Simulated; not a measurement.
Removal energies from neutral bohrium, [Rn] 5f14 6d6 7s1, by Delta-SCF beside the eigenvalue of the level emptied. Method: non-relativistic Kohn-Sham, PBE, spin-polarised, spherical densities, point nucleus; computed with a radial shooting solver on a logarithmic mesh with Libxc functionals. Open shells are filled with parallel spins first.

removed from    final configuration  Delta-SCF (eV)  -eigenvalue (eV)
7s                    [Rn] 5f14 6d6           6.708             4.071
6d                [Rn] 5f14 6d5 7s1           7.692             3.765
6p            [Hg] 5f14 6p5 6d6 7s1          39.628            34.698
5f                [Rn] 5f13 6d6 7s1          56.645            48.929

Time and hardware: 5 timed runs behind this took 0.58 to 0.62 s of wall time each (median 0.61 s), on one thread (processor not recorded).
